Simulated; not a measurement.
Species: the beryllium ion Be+. Configuration: [He] 2s1. All-electron calculation, scalar-relativistic Kohn-Sham, SCAN, spin-unpolarised, spherical densities, finite nucleus; meta-GGA in the generalised Kohn-Sham scheme; Fermi nuclear charge, rms radius 2.519 fm; without spin polarisation the odd electron is poorly described. Program: a radial shooting solver on a logarithmic mesh with Libxc functionals.

Normalised radial functions P(r) = r R(r), r in bohr:

| r | 1s | 2s |
|---|---|---|
| 0.03209 | 0.4157 | 0.0920 |
| 0.03561 | 0.4548 | 0.1006 |
| 0.0392 | 0.4935 | 0.1092 |
| 0.04349 | 0.5383 | 0.1190 |
| 0.04826 | 0.5860 | 0.1295 |
| 0.05355 | 0.6367 | 0.1406 |
| 0.05942 | 0.6903 | 0.1523 |
| 0.06593 | 0.7464 | 0.1644 |
| 0.07316 | 0.8048 | 0.1770 |
| 0.08118 | 0.8652 | 0.1900 |
| 0.09007 | 0.9270 | 0.2030 |
| 0.09995 | 0.9894 | 0.2161 |
| 0.1109 | 1.0517 | 0.2288 |
| 0.1231 | 1.1128 | 0.2410 |
| 0.1365 | 1.1715 | 0.2521 |
| 0.1515 | 1.2266 | 0.2620 |
| 0.1681 | 1.2764 | 0.2699 |
| 0.1865 | 1.3194 | 0.2755 |
| 0.207 | 1.3538 | 0.2780 |
| 0.2297 | 1.3780 | 0.2769 |
| 0.2548 | 1.3901 | 0.2715 |
| 0.2828 | 1.3888 | 0.2610 |
| 0.3138 | 1.3727 | 0.2447 |
| 0.3454 | 1.3439 | 0.2241 |
| 0.3832 | 1.2973 | 0.1952 |
| 0.4252 | 1.2348 | 0.1590 |
| 0.4718 | 1.1573 | 0.1153 |
| 0.5236 | 1.0662 | 0.0642 |
| 0.5809 | 0.9640 | 0.0062 |
| 0.6446 | 0.8538 | -0.0578 |
| 0.7153 | 0.7391 | -0.1255 |
| 0.7936 | 0.6239 | -0.1999 |
| 0.8806 | 0.5122 | -0.2781 |
| 0.9771 | 0.4077 | -0.3583 |
| 1.084 | 0.3139 | -0.4368 |
| 1.203 | 0.2330 | -0.5104 |
| 1.335 | 0.1658 | -0.5755 |
| 1.481 | 0.1141 | -0.6280 |
| 1.644 | 0.0756 | -0.6654 |
| 1.824 | 0.0480 | -0.6847 |
| 2.024 | 0.0285 | -0.6839 |
| 2.245 | 0.0159 | -0.6624 |
| 2.491 | 0.0082 | -0.6209 |
| 2.765 | 0.0040 | -0.5620 |
| 3.043 | 0.0019 | -0.4958 |
| 3.377 | 0.0008 | -0.4161 |
| 3.747 | 0.0003 | -0.3341 |
| 4.157 | 0.0001 | -0.2556 |
| 4.613 | 0.0000 | -0.1855 |
| 5.119 | 0.0000 | -0.1272 |
| 5.68 | 0.0000 | -0.0819 |
| 6.302 | 0.0000 | -0.0494 |
| 6.993 | 0.0000 | -0.0276 |
| 7.759 | 0.0000 | -0.0143 |
| 8.61 | 0.0000 | -0.0068 |

1s: eigenvalue -120.21 eV, 0 radial nodes, <r> = 0.417 bohr, 90 % of the charge inside 0.751 bohr. 2s: eigenvalue -13.653 eV, 1 radial node at r = 0.587 bohr, <r> = 2.32 bohr, 90 % of the charge inside 3.59 bohr.

Empty levels of this run are not shown, since the potential may be unsettled where no density lies.

The calculation behind this took 0.25 s of wall time on one thread of Arm Neoverse V2. The host was shared, so the time is rough.
